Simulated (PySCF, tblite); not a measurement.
Species: 2,2,4,4,5,5-hexamethyl-1,3,2,4,5-diselenatrisilolane, C6H18Se2Si3.
SMILES with atom numbers: `[CH3:1][Si:2]1([CH3:3])[Se:4][Si:5]([CH3:6])([CH3:7])[Si:8]([CH3:9])([CH3:10])[Se:11]1` (hydrogens: H12, H13, H14 on C1; H15, H16, H17 on C3; H18, H19, H20 on C6; H21, H22, H23 on C7; H24, H25, H26 on C9; H27, H28, H29 on C10)

Cartesian coordinates in Å at the PBE0-D3(BJ)/def2-SVP level; atoms count from 1:
```
atom  x, y, z in Å
C1     3.1215   -0.6421   -1.4569
Si2    2.1773   -0.2451    0.1131
C3     3.3510   -0.1428    1.5700
Se4    1.1441    1.7900   -0.2096
Si5   -0.9887    1.2142    0.4472
C6    -2.1275    2.5040   -0.3164
C7    -1.1312    1.2112    2.3201
Si8   -1.1498   -0.9466   -0.4292
C9    -0.9709   -0.9495   -2.3001
C10   -2.6477   -1.9481    0.1121
Se11   0.6747   -1.9216    0.5892
H12    3.8336    0.1653   -1.6925
H13    2.4367   -0.7621   -2.3084
H14    3.6850   -1.5792   -1.3284
H15    2.8109    0.1390    2.4851
H16    4.1280    0.6134    1.3755
H17    3.8429   -1.1148    1.7349
H18   -1.8882    3.5094    0.0642
H19   -2.0286    2.5188   -1.4120
H20   -3.1765    2.2834   -0.0615
H21   -0.8456    2.1912    2.7327
H22   -2.1639    0.9852    2.6326
H23   -0.4642    0.4449    2.7428
H24   -1.8788   -0.5411   -2.7734
H25   -0.8088   -1.9717   -2.6754
H26   -0.1168   -0.3233   -2.5987
H27   -3.5670   -1.5126   -0.3112
H28   -2.7394   -1.9603    1.2083
H29   -2.5690   -2.9889   -0.2391
```

Jobs on this species (29 atoms, 164 electrons) with PySCF (density fitting). Hardware of each: an Arm Neoverse V1 with one thread, shared host. The host was shared with other jobs, so the times are rough.

Question: Rank these jobs by wall time, shortest first.
A. PBE0-D3(BJ)/def2-SVP, grid level 1; geometry optimisation from a GFN2-xTB start shaken at random; 292 basis functions
B. mPW1PW91/pcSseg-1; shieldings, ring-centre shieldings; 346 basis functions
D. B3LYP/def2-SVPD; 10 singlets by full TDDFT, 4 Tamm–Dancoff triplets, polarisability; 418 basis functions

Answer: B (3.0 min), D (5.8 min), A (22 min).

All jobs:

```
                level and settings                                                                work  basis functions  SCF cycles  wall time
                 mPW1PW91/pcSseg-1                                  shieldings, ring-centre shieldings              346          12    3.0 min
                     PBE0/pcSseg-1     shieldings, ring-centre shieldings, charges and field gradients              346          12    3.2 min
                   B3LYP/def2-SVPD  10 singlets by full TDDFT, 4 Tamm–Dancoff triplets, polarisability              418          12    5.8 min
PBE0-D3(BJ)/def2-SVP, grid level 1        geometry optimisation from a GFN2-xTB start shaken at random              292          80     22 min
```
